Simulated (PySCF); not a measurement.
# Property card for `C[C@@H]1CCC[S@@](=O)CC1`

Compound: C₇H₁₄OS.
Atom-mapped SMILES: `[CH3:1][C@@H:2]1[CH2:3][CH2:4][CH2:5][S@@:6](=[O:7])[CH2:8][CH2:9]1` (hydrogens: H10, H11, H12 on C1; H13 on C2; H14, H15 on C3; H16, H17 on C4; H18, H19 on C5; H20, H21 on C8; H22, H23 on C9)

Some functional groups and rings: sulfoxide.

PBE0-D3(BJ)/def2-SVP geometry optimisation, gas phase (PySCF):

- Point group: C1
- Rotational constants A, B, C: 2.493, 0.971, 0.763 GHz

From B3LYP/def2-SVPD ground state, ΔSCF and vertical TDDFT (core frozen in the response) (PySCF):

- Dipole moment: 4.92 D
- HOMO energy: -6.26 eV
- LUMO energy: 0.10 eV
- HOMO–LUMO gap: 6.36 eV
- Lowest singlet excitation: 5.48 eV (226 nm, f = 0.004)
- Strongest line among the 10 lowest singlet transitions: S4 at 5.97 eV (208 nm, f = 0.044)
- Lowest triplet excitation (Tamm–Dancoff): 4.94 eV
- Static isotropic polarisability: 107.2 au
- Vertical ionisation energy: 8.45 eV
- Electronic spatial extent ⟨r²⟩ about the centre of nuclear charge: 1588 bohr²

PBE0/pcSseg-1 ground state and GIAO shieldings, non-relativistic (PySCF):

* Lowest Hirshfeld atomic charge: -0.39 e on O7
* Highest Hirshfeld atomic charge: +0.32 e on S6
* 13C chemical shifts (computed TMS as zero) by class: 65.7 (C8), 61.9 (C5), 37.3 (C3), 36.7 (C9), 32.4 (C2), 26.8 (C1), 23.0 (C4) ppm
* 1H chemical shifts (computed TMS as zero) by class: 2.92 (H20), 2.69 (H19), 2.69 (H18), 2.29 (H21), 1.89 (H17), 1.62 (H23), 1.55 (H16), 1.24 (H14), 1.22 (H22), 1.20 (H13), 0.97 (H15), 0.94 (H10/H11/H12) ppm
* Isotropic shieldings of nuclei other than C and H, by class: 270 (O7), 186 (S6) ppm
* Mayer bond orders between heavy atoms: C1–C2 1.06, C2–C3 0.95, C3–C4 1.06, C4–C5 0.99, C5–S6 0.88, S6–O7 1.49, S6–C8 0.89, C8–C9 1.01, C9–C2 0.99

Monoisotopic mass from the formula: 146.0765 u.

The polarisability is 15.89 Å³ as a volume (1 au = 0.148185 Å³), or 1.34 au for each of the 80 electrons. The ΔSCF ionisation energy exceeds −ε(HOMO) by 2.19 eV with B3LYP. The vertical singlet–triplet gap S1 − T1 is 0.54 eV (TDDFT singlet less Tamm–Dancoff triplet). The rotational constants make it an asymmetric top with κ = (2B − A − C)/(A − C) = -0.76, nearer the prolate limit (−1). The dipole matches unit charges of opposite sign 1.02 Å apart (1 e·Å = 4.8032 D).

For the TDDFT job (B3LYP/def2-SVPD), time: 6.3 min; peak memory 1.4 GiB. Hardware: one thread, Arm Neoverse V1 (aarch64) (shared host).

One conformer stands for the species.
